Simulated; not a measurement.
Spin states of AgCl, started from a rough parent molecule geometry. Each multiplicity (1, 3) was relaxed separately, from its own r2SCANh/def2-TZVP with def2 ECPs geometry; that of the singlet:

```xyz
2

Ag    -0.6872    -0.6391    -0.6441
Cl     0.6872     0.6391     0.6441
```

Charge 0. Energies are electronic, without zero-point terms. Runs at multiplicity 5 are not shown (unconverged, doubtful or too high), so this orders the listed states alone. The multiplicity alone is fixed; the spatial state is the one that the search reached.

Results with frozen-core MP2/def2-TZVP with def2 ECPs (restricted for the singlet, unrestricted otherwise):

| state | ΔE (kcal/mol) | <S²> of the reference | point group | bonding | Hessian |
|---|---|---|---|---|---|
| singlet | 0.0 | 0.00 | C∞v | same bonds | minimum |
| triplet | 75.0 | 2.01 | C∞v | separated Ag + Cl (closest contact Ag···Cl 4.1 Å) | shallow minimum of a very loose contact (lowest mode 16 cm⁻¹) |

- singlet: Bond lengths (Å): Ag1–Cl2 2.261.
- triplet: Shortest distance (Å): Ag1···Cl2 4.13.

Spin–orbit coupling is left out, which matters for heavy atoms.
triplet: Which piece holds the spin is not read from the run.
triplet: Distances between the pieces and their soft modes are only loosely converged.
